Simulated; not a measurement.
The gradient vanishes at this geometry of ZrH4.

```xyz
5

Zr     0.0000     0.0000     0.0000
H      1.9347     0.0000     0.0000
H      0.0000     1.9347     0.0000
H     -1.9347     0.0000     0.0000
H      0.0000    -1.9347     0.0000
```
Charge 0, spin multiplicity 1.

### Question
Is this stationary point a minimum or a saddle point for PBE-D3(BJ)/def2-TZVP with def2 ECPs, restricted as run? Give the evidence from the Hessian.

### Answer
Saddle of order 4, 2184i, 1478i, 1166i, 1166i cm⁻¹. Modes (cm⁻¹): 2184i, 1478i, 1166i, 1166i, 616, 1354, 1354, 1619, 1662. The lowest imaginary mode moves mainly H2, H3, H4, H5. Stepping along it and relaxing lowers the energy by 3.28 eV: the bonds are kept, in a shape that is tetrahedral (that point against this one: H–Zr 1.85 against 1.93 Å; sorted bond angles differing by up to 71°), and the point group is then Td (minimum). The finite-difference Hessian keeps the D3 coordination weights fixed.
